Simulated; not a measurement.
Values are calculated unless marked as measured or tabulated.
Species: the dubnium ion Db75+. Configuration: [Ar] 3d10 4s2. Code: a radial shooting solver on a logarithmic mesh with Libxc functionals. Model: scalar-relativistic Kohn-Sham, PBE, spin-unpolarised, spherical densities, finite nucleus; Fermi nuclear charge, rms radius 5.96 fm (estimated from 0.836 A^(1/3) + 0.57 fm).

Unscreened Slater integrals over Kohn-Sham orbitals (eV).

| integral | value |
|---|---|
| F0(4s,4s) | 104.62 |
| F0(4s,3d) | 129.53 |
| G2(4s,3d) | 13.636 |
| F0(4s,3p) | 127.38 |
| G1(4s,3p) | 13.903 |
| F0(4s,3s) | 128.75 |
| G0(4s,3s) | 10.497 |
| F0(3d,3d) | 216.63 |
| F2(3d,3d) | 111.35 |
| F4(3d,3d) | 71.887 |
| F0(3d,3p) | 203.61 |
| F2(3d,3p) | 97.861 |
| G1(3d,3p) | 106.54 |
| G3(3d,3p) | 70.729 |
| F0(3d,3s) | 209.82 |
| G2(3d,3s) | 91.153 |
| F0(3p,3p) | 196.47 |
| F2(3p,3p) | 97.458 |
| F0(3p,3s) | 201.22 |
| G1(3p,3s) | 130.78 |
| F0(3s,3s) | 206.85 |

Cost: the calculation behind this needed 0.11 s on one thread (processor not recorded).
